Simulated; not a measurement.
Correlation energies from several functionals, in hartree. Species: Tc2+ [Kr] 4d5; Cn [Rn] 5f14 6d10 7s2. Method: non-relativistic Kohn-Sham, exchange-only LDA, spin-polarised, spherical densities, point nucleus; computed with a radial shooting solver on a logarithmic mesh with Libxc functionals. Every spin shell is full or empty, so the densities are truly spherical. Functionals are evaluated on that one density, not self-consistently.

functional	Tc2+	Cn
PW92	-3.8566	-12.201
VWN5	-3.8745	-12.248
PZ	-3.8485	-12.219
PBE	-2.1034	-7.4162
PBEsol	-2.3911	-8.2389
LYP	-2.0246	-6.2563
PW91	-2.2805	-7.9206
OP (B88)	-1.9586	-6.1727
revTPSS	-2.1293	-7.4633
SCAN	-2.0976	-7.4754
B95	-2.5469	-9.2830

Run times: of two timed runs behind this, the shorter needed 0.26 s of wall time and the longer 0.52 s, on one thread (processor not recorded).
